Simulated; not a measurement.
A set of 12 reactions (hydrogenolysis), with CCSD(T)/CBS values in kJ/mol:

```json
{"reaction": "`CCc1cccc(C(=O)O)c1` + H₂ → `CCc1ccccc1` + `O=CO`", "ΔE": "-17.5"}
{"reaction": "`[SiH3][SnH2][CH2]Cl` + H₂ → `[SiH3][SnH3]` + `CCl`", "ΔE": "-38.5"}
{"reaction": "`B/C=C(/B)N` + H₂ → `B/C=C/B` + NH₃", "ΔE": "-37.5"}
{"reaction": "`[SiH3]O/C=C\\S` + H₂ → `C=CS` + `O[SiH3]`", "ΔE": "-82.1"}
{"reaction": "`[SiH3]B(Cl)[SeH]` + H₂ → `ClB[SeH]` + SiH₄", "ΔE": "-29.8"}
{"reaction": "`CC(C)[TeH]` + H₂ → `CC[TeH]` + CH₄", "ΔE": "-60.2"}
{"reaction": "`CBBOC` + H₂ → `BBC` + CH₃OH", "ΔE": "111.2"}
{"reaction": "`N#C[SiH](C#N)C#N` + H₂ → `N#C[SiH2]C#N` + `C#N`", "ΔE": "-6.1"}
{"reaction": "`CB[SiH](O)Cl` + H₂ → `CB[SiH2]O` + HCl", "ΔE": "96.4"}
{"reaction": "`O[Si](F)([SiH3])S` + H₂ → `F[SiH]([SiH3])S` + H₂O", "ΔE": "89.6"}
{"reaction": "`CCC(C)(C)C(C)C` + H₂ → `CC(C)C(C)(C)C` + CH₄", "ΔE": "-70.8"}
{"reaction": "`C[CH](C)[Mg][OH]` + H₂ → `[OH][MgH]` + `CCC`", "ΔE": "-60.6"}
```

Isolated molecules relaxed with PBE0-D4/def2-TZVP; ΔE leaves out vibrations. CCSD(T)/CBS is the MP2 limit (def2-TZVPP, def2-QZVPP) plus CCSD(T) − MP2 in def2-TZVPP, frozen cores. This one scheme is used for every species. Double bonds are as drawn, so ΔE can hold a change between cis and trans. DFT in def2-TZVPP. B3LYP here is the variant with VWN-RPA as its local correlation; programs differ in this. def2 core potentials past Kr. For Mg, Se, Sn, Te outer-core shells are correlated without core-valence functions, which leaves a few kJ/mol of doubt a bond. Scalar relativity is left out up to krypton. Each species was taken in one conformer, which may not be the lowest.

Task: Give the mean, mean absolute and largest difference (level minus CCSD(T)/CBS, kJ/mol) for: PBE-D4, PBE0-D4, B3LYP-D4, ωB97X-V, r2SCAN, PBE0, B3LYP, HF/def2-TZVPP, MP2/def2-TZVPP, SCS-MP2/def2-TZVPP, CCSD/def2-TZVPP, CCSD(T)/def2-TZVPP, HF/CBS(def2), CCSD/CBS(def2). (Estimate.)

Result: Computed: 
| level | mean | mean absolute | largest |
| --- | --- | --- | --- |
| PBE-D4 | 4.9 | 6.5 | 34.0 |
| PBE0-D4 | -0.3 | 5.7 | 20.9 |
| B3LYP-D4 | 0.2 | 5.2 | 17.5 |
| ωB97X-V | -2.5 | 5.1 | -13.8 |
| r2SCAN | 1.7 | 6.7 | 25.6 |
| PBE0 | -6.1 | 8.7 | -17.9 |
| B3LYP | -10.1 | 11.5 | -21.6 |
| HF/def2-TZVPP | -25.8 | 25.8 | -43.3 |
| MP2/def2-TZVPP | 4.5 | 4.8 | 7.7 |
| SCS-MP2/def2-TZVPP | -1.6 | 2.7 | -9.3 |
| CCSD/def2-TZVPP | -7.4 | 7.4 | -12.9 |
| CCSD(T)/def2-TZVPP | -1.7 | 2.2 | -6.5 |
| HF/CBS(def2) | -25.9 | 25.9 | -43.8 |
| CCSD/CBS(def2) | -5.6 | 5.6 | -8.4 |

The largest T1 diagnostic in the set is 0.016, for `O=CO` (customary mark 0.02).

CCSD(T)/CBS is a level of theory with its own doubt, and the functionals carry their triple-zeta basis error, so these figures describe this set and don't rank the functionals.

Wall times of runs on species here (2 to 26 atoms): PBE-D4/def2-TZVPP single point (36 runs), 0.1 to 9 s each on 2 to 6 threads, plus one NVIDIA H100 GPU for 4 of the runs; B3LYP-D4/def2-TZVPP single point (36 runs), 0.1 to 8.5 s each on 2 to 6 threads, plus one NVIDIA H100 GPU for 4 of the runs; wB97X-V/def2-TZVPP single point (36 runs), 0.15 to 13 s each on 2 to 6 threads, plus one NVIDIA H100 GPU for 4 of the runs; PBE0-D4/def2-TZVP relaxation (36 runs), 0.15 to 90 s each on 2 to 6 threads, plus one NVIDIA H100 GPU for 4 of the runs; MP2/def2-QZVPP single point (24 runs), 4.3 to 42 s each on 2 to 6 threads, plus one NVIDIA H100 GPU for 4 of the runs; PBE0-D4/def2-TZVP vibrational analysis (26 runs), 0.15 s to 3 min each on 2 to 4 threads. They ran on various AMD EPYC, Arm Neoverse and Intel Xeon processors (where recorded). Some hosts and some GPUs were shared, so the times are rough. The program was a development build.
